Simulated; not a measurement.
Relaxation path of [digermane]+ (multiplicity 4). Level of theory: PBE0/def2-TZVP, unrestricted.

```xyz
8

Ge    -1.1735     0.1074    -0.0090
Ge     1.1880    -0.1041     0.0117
H     -1.8132    -0.6880    -1.1043
H     -1.6513     1.5520    -0.2499
H     -1.8166    -0.3112     1.2710
H      1.6383    -1.4708     0.5322
H      1.8529     0.8678     0.8788
H      1.7755     0.0468    -1.3305
```
Charge +1, spin multiplicity 4.

Energy above the end point at the optimiser's evaluations (trial steps that it rejected included):

```
evaluation | kcal/mol
        1 | ############################## 118.98
        4 | ######## 31.45
        6 | ### 13.27
        9 | # 3.54
       12 |  0.69
       14 |  0.34
       17 |  0.31
       20 |  0.30
       23 |  0.30
       25 |  0.30
       28 |  0.29
       31 |  0.26
       33 |  0.25
       36 |  0.24
       39 |  0.23
       41 |  0.22
       44 |  0.22
       47 |  0.22
       49 |  0.21
       52 |  0.20
       55 |  0.19
       57 |  0.16
       60 |  0.09
       63 |  0.03
       66 |  0.01
       68 |  0.01
       71 |  0.00
       74 |  0.00
       76 |  0.00
       79 |  0.00
```

Distances along the way (Å):

```tsv
evaluation	Ge1–H4
1	1.54
16	4.22
32	4.16
47	4.06
63	3.46
79	3.37
```

Outcome: it ends as separated Ge2H5 + H (closest contact Ge1···H4 3.4 Å, total charge +1); minimum of the loosely bound pieces (Cs). Which piece holds the charge and spin is not read from the run. Distances between the pieces and their soft modes are only loosely converged. At this level the state lies 84.5 kcal/mol above the end found at multiplicity 2. <S²> = 3.75.
